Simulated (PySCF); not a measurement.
Species: C7H14Ge.
Z-matrix (Å and degrees, PBE0-D3(BJ)/def2-SVP geometry), rows numbered from 1:
```
C 
C   1  1.5438
C   2  1.5487  1   90.12
C   3  1.5157  2  116.01  1   118.06
C   4  1.5521  3  115.61  2    69.05
Ge  5  1.9748  4   88.14  3   148.30
C   4  1.5521  3  115.63  2  -172.33
C   1  1.5438  2   90.06  3     1.02
H   1  1.0998  2  114.80  3   118.59
H   1  1.1000  2  114.55  3  -116.17
H   2  1.1011  1  115.00  3   116.76
H   2  1.0997  1  114.78  3  -117.42
H   3  1.1040  2  112.99  1  -115.97
H   4  1.1068  3  108.01  2   -51.66
H   5  1.1028  4  110.99  3    38.00
H   5  1.0984  4  116.59  3   -87.05
H   6  1.5416  5  114.82  4    93.30
H   6  1.5419  5  119.47  4  -133.32
H   7  1.0984  4  116.54  3    87.19
H   7  1.1028  4  111.06  3   -37.88
H   8  1.0997  1  114.81  2   116.42
H   8  1.1012  1  114.97  2  -117.77
```

Level: PBE0/pcSseg-1 in PySCF, non-relativistic, on one gas-phase PBE0-D3(BJ)/def2-SVP geometry that isn't relaxed in the solvent. The solvent is an IEF-PCM continuum (Bondi radii, 1.10 Å for H, scaled by 1.2). Only the electrostatic response of the medium enters. Spin–orbit coupling is left out although an atom past zinc is present.

| run | E − E(gas) (kcal/mol) | HOMO (eV) | HOMO–LUMO gap (eV) | dipole (D) |
| --- | --- | --- | --- | --- |
| gas | 0.00 | -7.52 | 8.21 | 0.35 |
| P | -0.86 | -7.41 | 8.18 | 0.46 |
| Q | -0.38 | -7.45 | 8.20 | 0.40 |

Question: The runs were made in benzene and dimethylsulfoxide. Which run belongs to which solvent?

Answer: P = dimethylsulfoxide, Q = benzene. The dielectric constants are 2.271 (benzene), 46.83 (dimethylsulfoxide), and the energy falls further as ε rises. In this model the ground state sees the solvent through ε alone.

Question: How constant is the ratio of the lowering to (ε − 1)/(2ε + 1)?

Answer: 
```csv
solvent,(ε − 1)/(2ε + 1),E − E(gas) (kcal/mol),ratio (kcal/mol),polarisation term (kcal/mol)
benzene,0.229,-0.38,-1.6,-0.38
dimethylsulfoxide,0.484,-0.86,-1.8,-0.91
```

The ratio changes by +8.6 % in size from benzene to dimethylsulfoxide. The polarisation term is half the interaction of the solute with the induced surface charges.

Run times: 3 timed runs behind this (PBE0/pcSseg-1 NMR shielding; inputs of 22 atoms) took 2 to 2.1 min of wall time each, on one thread of Intel Xeon at 2.5 GHz. The hosts were shared, so the times are rough.
